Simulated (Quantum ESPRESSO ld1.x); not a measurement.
Md LXXXI, 21 electrons, occupied as [Ar] 3d3 (the NIST ground configuration). All-electron calculation, Dirac Kohn-Sham, relativistic LDA (MacDonald-Vosko exchange, VWN5 correlation), spin-unpolarised, spherical densities, point nucleus; open shells fill j = l - 1/2 first. Program: ld1.x of Quantum ESPRESSO 7.5.

Normalised radial functions P(r) = r R(r) (large component), r in bohr:

r,2s1/2,3d3/2
0.001115,1.6160,0.0007
0.001585,1.9263,0.0014
0.002236,2.2245,0.0029
0.003179,2.4689,0.0064
0.004485,2.5571,0.0139
0.006377,2.3549,0.0312
0.008995,1.7102,0.0688
0.01279,0.4643,0.1530
0.01804,-1.2782,0.3246
0.02565,-3.1905,0.6648
0.03618,-4.4147,1.2340
0.05145,-4.2510,2.0516
0.07258,-2.7941,2.8288
0.1032,-1.1100,3.0449
0.1456,-0.2357,2.3048
0.207,-0.0193,1.0444
0.292,-0.0005,0.2388
0.4151,0.0000,0.0190
0.5856,0.0000,0.0004

2s1/2: eigenvalue -34916 eV, 1 radial node at r = 0.0141 bohr, <r> = 0.0485 bohr, 90 % of the charge inside 0.0774 bohr. 3d3/2: eigenvalue -11033.7 eV, 0 radial nodes, <r> = 0.112 bohr, 90 % of the charge inside 0.172 bohr.

Run time: the calculation behind this took 0.65 s of wall time on one thread of Intel Xeon at 2.6 GHz. The host was shared with other jobs.
